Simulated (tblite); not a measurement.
Level: GFN2-xTB in tblite, geometry and Hessian alike; calculated harmonic values, unscaled, isolated species. The method is semi-empirical: single wavenumbers can be off by several per cent or more. Modes of hydrogen on silicon can be 10 to 20 % off. One conformer each. Thermal functions are those of the rigid rotor and harmonic oscillator, without mixing of conformers.

Question: Order these by their heat capacity Cp at 298.15 K, highest first (cal/(mol K)).
A. `N#Cc1scpc1F`
B. `O=C1C=CC(=O)C=C1`
C. `C#CC1=C[SiH2][C@@H]1C`
D. `C#C[P@@](=S)(CCC)C1CC1`
E. `C[C@@H]1CNN=C1C(F)(F)F`
F. `N#CC=C`
G. `C[SiH2]P1C=C1`

Answer: D (48.3), E (37.2), C (33.9), G (30.0), A (27.8), B (26.2), F (15.4).

```tsv
SMILES	atoms	mass (u)	symmetry number	modes under 300 cm⁻¹	ZPE (kcal/mol)	S translation (cal/(mol K))	S rotation	S vibration	S	Cp
C#C[P@@](=S)(CCC)C1CC1	23	172.05	1	11	116.1	41.4	30.8	44.3	116.5	48.3
C[C@@H]1CNN=C1C(F)(F)F	17	152.06	1	6	76.8	41.0	29.4	27.6	98.0	37.2
C#CC1=C[SiH2][C@@H]1C	15	108.04	1	5	69.3	40.0	28.1	20.5	88.5	33.9
C[SiH2]P1C=C1	12	102.01	1	5	51.7	39.8	27.0	22.1	88.9	30.0
N#Cc1scpc1F	9	144.96	1	3	25.4	40.9	29.1	16.3	86.3	27.8
O=C1C=CC(=O)C=C1	12	108.02	4	2	51.3	40.0	25.0	13.5	78.5	26.2
C=CC#N	7	53.03	1	1	30.9	37.9	23.1	4.6	65.6	15.4
```

Entropies and Cp are for 298.15 K and 1 bar.

Time and hardware: 3 of the runs behind this (GFN2-xTB harmonic vibrations; inputs of 12 to 15 atoms) needed 0.24 to 0.75 s of wall time each, on one thread of Arm Neoverse N1 or Arm Neoverse V2. The hosts were shared with other jobs.
